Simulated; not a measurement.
Reactions of `NBO[SiH3]`.

Program: an electronic-structure code. Geometries: PBE0-D4/def2-TZVP. ΔE: electronic, gas phase. CCSD(T)/CBS is the MP2 limit (def2-TZVPP, def2-QZVPP) plus CCSD(T) − MP2 in def2-TZVPP, frozen cores. This one scheme is used for every species. DFT in def2-TZVPP. For As, Sc, Se outer-core shells are correlated without core-valence functions, which leaves a few kJ/mol of doubt a bond. Scalar relativity is left out up to krypton. Each species was taken in one conformer, which may not be the lowest.

```
                                                                             reaction  CCSD(T)/CBS(def2) (kJ/mol)
                                    `NBO[SiH3]` + `FCC(F)Cl` → `NBO[SiH2]F` + `FCCCl`                        -236
                         `NBO[SiH3]` + `BC[SiH](N)Cl` → `NB(N)O[SiH3]` + `BC[SiH2]Cl`                         -10
                          `NBO[SiH3]` + `C=C(C)[SiH3]` → `C=C([SiH3])BN` + `CO[SiH3]`                           ?
                                          `NBO[SiH3]` + `CSCS` → `CSBO[SiH3]` + `NCS`                          83
                            `NBO[SiH3]` + `C=C[SiH2]CN` → `C=C[SiH2]BN` + `NCO[SiH3]`                         176
`NBO[SiH3]` + `[NH2][Sc]([OH])[O][SiH3]` → `[SiH3]OBO[SiH3]` + `[NH2][Sc]([NH2])[OH]`                           ?
          `NBO[SiH3]` + `C[SiH]([SiH3])[AsH2]` → `C[SiH]([SiH3])BN` + `[SiH3]O[AsH2]`                         201
                                            `NBO[SiH3]` + `CBC` → `CB(C)BN` + silanol                         148
                                             `NBO[SiH3]` + H₂Se → `NB[SeH]` + silanol                           ?
                                        `NBO[SiH3]` + `COBF` → `BO[SiH3]` + `COB(N)F`                          28
```

**Question.** Fill in the missing values. (Best estimate.)

**Answer.** The calculation gave: `NBO[SiH3]` + `C=C(C)[SiH3]` → `C=C([SiH3])BN` + `CO[SiH3]`: +164.8 kJ/mol; `NBO[SiH3]` + `[NH2][Sc]([OH])[O][SiH3]` → `[SiH3]OBO[SiH3]` + `[NH2][Sc]([NH2])[OH]`: +84.5 kJ/mol; `NBO[SiH3]` + H₂Se → `NB[SeH]` + silanol: +57.0 kJ/mol.

Largest T1 diagnostic: 0.015, for `[NH2][Sc]([OH])[O][SiH3]`.

Wall-clock times of runs on species here (3 to 15 atoms): PBE0-D4/def2-TZVPP single point (30 runs), 0.56 to 5.5 s each on 2 to 4 threads, plus one NVIDIA H100 GPU for one of the runs; CCSD(T)/def2-TZVPP single point (30 runs), 1.4 s to 16 min each on 2 to 4 threads, plus one NVIDIA H100 GPU for 4 of the runs. They ran on various AMD EPYC, Arm Neoverse and Intel Xeon processors (where recorded). Some hosts and some GPUs were shared, so the times are rough. The program was a development build.
